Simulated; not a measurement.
Mg IV, configuration [He] 2s1 2p5 3p1 (not the ground configuration). Method: scalar-relativistic Kohn-Sham, PBEsol, spin-polarised, spherical densities, finite nucleus; open shells are filled with parallel spins first; Fermi nuclear charge, rms radius 3.057 fm; computed with a radial shooting solver on a logarithmic mesh with Libxc functionals.

Local quantities along the radius. ELF = 1/(1 + alpha^2) is the electron localisation function; alpha = (tau - tau_W)/tau_unif compares the Pauli kinetic energy density with that of the uniform gas (summed over spins). tau is taken from the large components.

| r (bohr) | ELF | alpha |
|---|---|---|
| 0.00669 | 1.000 | 0.008352 |
| 0.008437 | 1.000 | 0.008797 |
| 0.01073 | 1.000 | 0.009440 |
| 0.01353 | 1.000 | 0.01031 |
| 0.0172 | 1.000 | 0.01160 |
| 0.02169 | 1.000 | 0.01341 |
| 0.02757 | 1.000 | 0.01623 |
| 0.03477 | 1.000 | 0.02053 |
| 0.0442 | 0.999 | 0.02794 |
| 0.05574 | 0.998 | 0.04071 |
| 0.07085 | 0.996 | 0.06644 |
| 0.08936 | 0.986 | 0.1197 |
| 0.1136 | 0.941 | 0.2500 |
| 0.1433 | 0.761 | 0.5607 |
| 0.1821 | 0.395 | 1.239 |
| 0.2297 | 0.223 | 1.868 |
| 0.292 | 0.300 | 1.528 |
| 0.3682 | 0.549 | 0.9057 |
| 0.4681 | 0.741 | 0.5917 |
| 0.5903 | 0.797 | 0.5049 |
| 0.7504 | 0.756 | 0.5679 |
| 0.9464 | 0.526 | 0.9488 |
| 1.203 | 0.125 | 2.641 |
| 1.517 | 0.070 | 3.650 |
| 1.929 | 0.270 | 1.645 |
| 2.432 | 0.407 | 1.207 |
| 3.092 | 0.273 | 1.632 |
| 3.9 | 0.081 | 3.370 |
| 4.957 | 0.007 | 11.56 |
| 6.252 | 0.000 | 68.24 |

On this mesh the ELF has minima near r = 0.23, 1.4 bohr, which separate the shells, and maxima near 0.59 (0.80), 2.4 (0.41).

Timing: the run behind this needed 0.09 s on one thread of Arm Neoverse V2. The host was shared, so the time is rough.
